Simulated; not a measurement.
`[OH][AlH][CH2][SeH]` + `BO` → `B[O][AlH][OH]` + `C[SeH]`  (ligand exchange at the Al–C bond)

Calculated with an electronic-structure code (gas phase, PBE0-D4/def2-TZVP geometries, no zero-point term in ΔE). CCSD(T)/CBS adds triple-zeta CCSD(T) − MP2 to the extrapolated MP2 energy (def2 sets, frozen cores). This one scheme is used for every species. DFT in def2-TZVPP. B3LYP here is the variant with VWN-RPA as its local correlation; programs differ in this. HSE06 is defined as in plane-wave codes. For Se outer-core shells are correlated without core-valence functions, which leaves a few kJ/mol of doubt a bond. Scalar relativity is left out up to krypton. Each species was taken in one conformer, which may not be the lowest. Close contacts that the SMILES don't draw, and that count in the energies: Se···Al 2.72 Å in `[OH][AlH][CH2][SeH]`.

| level | ΔE (kcal/mol) | difference from CCSD(T)/CBS |
| --- | --- | --- |
| LDA (SPW92) | -25.6 | 3.9 |
| r2SCAN-D4 | -29.0 | 0.5 |
| B97M-V | -30.7 | -1.2 |
| B3LYP-D4 | -31.3 | -1.8 |
| r2SCAN0-D4 | -29.7 | -0.2 |
| CAM-B3LYP-D4 | -32.8 | -3.3 |
| PBE | -26.8 | 2.7 |
| revPBE | -27.4 | 2.1 |
| BLYP | -32.1 | -2.6 |
| r2SCAN | -29.2 | 0.3 |
| HSE06 | -28.1 | 1.4 |
| LC-ωPBE | -30.1 | -0.6 |
| RPA@PBE/def2-TZVPP | -29.1 | 0.4 |
| MP2/def2-SVP | -30.7 | -1.2 |
| HF/CBS(def2) | -38.2 | -8.7 |
| MP2/CBS(def2) | -29.8 | -0.3 |
| CCSD(T)/CBS | -29.5 | 0 |

Largest T1 diagnostic among the species: 0.014.

From PBE to PBE0 (25 % exact exchange), in def2-TZVPP and without D4, ΔE moves by −1.4 kcal/mol. Leaving LDA and LC-ωPBE aside and taking each functional with its dispersion term where it has one, the values, not all of them listed here, spread over 7.1 kcal/mol, from BHLYP-D4 to revPBE-D4. LDA lies +1.2 kcal/mol from PBE without D4. The D4 term adds +1.4 kcal/mol with B3LYP and +0.7 kcal/mol with PBE0; it sums over pairs of atoms, weighted by their polarisabilities, and B3LYP, whose exchange is more repulsive, gets the larger term.

CCSD(T)/CBS has its own doubt, a few kJ/mol and more with outer-core shells, so smaller differences from it don't rank the levels.

Wall times of runs on species here (5 to 9 atoms): revPBE-D4/def2-TZVPP single point (4 runs), 0.55 to 2.6 s each; CCSD(T)/def2-SVP single point (4 runs), 0.3 to 4.6 s each; CAM-B3LYP-D4/def2-TZVPP single point (4 runs), 0.75 to 3.9 s each; r2SCAN-D4/def2-TZVPP single point (4 runs), 1.5 to 6 s each; B97M-V/def2-TZVPP single point (4 runs), 2.5 to 10 s each; PBE0-D4/def2-TZVP vibrational analysis (4 runs), 13 s to 2.4 min each. They ran on 2 to 4 threads of Arm Neoverse V1 or Intel Xeon Platinum 8259CL (where recorded). Some hosts were shared, so the times are rough. The program was a development build.
